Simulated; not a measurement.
Correlation energies from several functionals, in hartree. Species: Rg [Rn] 5f14 6d10 7s1; Sr2+ [Kr]; Zn+ [Ar] 3d10 4s1; Kr3+ [Ar] 3d10 4s2 4p3. All-electron calculation, non-relativistic Kohn-Sham, r2SCAN, spin-polarised, spherical densities, point nucleus; meta-GGA in the generalised Kohn-Sham scheme. Program: a radial shooting solver on a logarithmic mesh with Libxc functionals. Every spin shell is full or empty, so the densities are truly spherical. Functionals are evaluated on that one density, not self-consistently.

| functional | Rg | Sr2+ | Zn+ | Kr3+ |
|---|---|---|---|---|
| PW92 | -12.087 | -3.3798 | -2.6082 | -3.0860 |
| VWN5 | -12.133 | -3.3951 | -2.6208 | -3.1007 |
| PZ | -12.104 | -3.3779 | -2.6032 | -3.0800 |
| Wigner | -6.0202 | -1.9266 | -1.5235 | -1.6972 |
| PBE | -7.3524 | -1.8174 | -1.3777 | -1.6302 |
| LYP | -6.1978 | -1.7928 | -1.3972 | -1.6223 |
| P86 | -8.2142 | -2.0667 | -1.5620 | -1.8565 |
| PW91 | -7.8515 | -1.9728 | -1.4964 | -1.7758 |
| AM05 | -11.470 | -3.1278 | -2.4035 | -2.8546 |
| OP (B88) | -6.1179 | -1.7390 | -1.3493 | -1.5619 |
| TPSS | -7.3457 | -1.8208 | -1.3797 | -1.6336 |
| revTPSS | -7.3960 | -1.8461 | -1.4010 | -1.6565 |
| SCAN | -7.3974 | -1.8044 | -1.3913 | -1.6327 |
| r2SCAN | -7.3959 | -1.8196 | -1.3988 | -1.6459 |
| Tao-Mo | -7.2239 | -1.7392 | -1.3138 | -1.5592 |

Timing: 4 timed runs behind this needed 0.18 to 0.43 s of wall time each, on one thread (processor not recorded).
